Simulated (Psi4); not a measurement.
C$_{3}$H$_{9}$B (SMILES CB(C)C), singlet, at a GFN2-xTB geometry. Base run: Psi4 with MP2/3-21G.

Psi4 was given this input:
```
memory 2 GB

molecule {
0 1
  B     0.00001088    0.00026539    0.00036792
  C     1.52623309   -0.14823315   -0.37068251
  H     1.83762844   -1.19171630   -0.34087316
  H     2.14173593    0.36217756    0.37015562
  H     1.79190592    0.25078287   -1.34670484
  C    -0.55014221   -0.62227830    1.34159877
  H    -1.31137926   -1.37129600    1.12412977
  H    -1.04868172    0.13436281    1.94635953
  H     0.20789011   -1.09570452    1.96090406
  C    -0.97606596    0.77066511   -0.97070561
  H    -1.99790782    0.85271732   -0.60827282
  H    -1.00999230    0.27798673   -1.94219118
  H    -0.61140315    1.77844063   -1.16661060
}

set basis 3-21g

energy('mp2')
print_variables()
```

Each row names what was changed in the base input (with any setting that the change needs).

```tsv
change	ΔE vs base (eV)	SCF-reference <S^2>	SCF cycles
base	0.00	0.000	9
charge = -1; multiplicity = 2	2.76	0.763	13
reference = unrestricted	0.00	0.000	9
charge = 2; multiplicity = 1	(withheld)	0.000	26
charge = 1; multiplicity = 2	10.58	0.768	36
charge = 0; multiplicity = 5	16.75	6.007	26
charge = 0; multiplicity = 3	6.44	2.017	26
charge = 1; multiplicity = 4	(withheld)	(withheld)	14
```

**Question.** Some entries are withheld; supply them.

**Answer.** 
- charge = 2; multiplicity = 1, ΔE vs base (eV): 28.40
- charge = 1; multiplicity = 4, ΔE vs base (eV): 16.27
- charge = 1; multiplicity = 4, SCF-reference <S^2>: 3.757

Open shells are given as the SCF converged; they aren't shown to be the lowest states, and a large step between rows can be another state.

All states are at the same geometry, so the differences are vertical. Another spin state of an ion may lie lower. Anions depend strongly on diffuse functions, and one that lies above the neutral species isn't bound at this level. A row whose <S^2> is well above S(S+1) is a mixture of spin states.
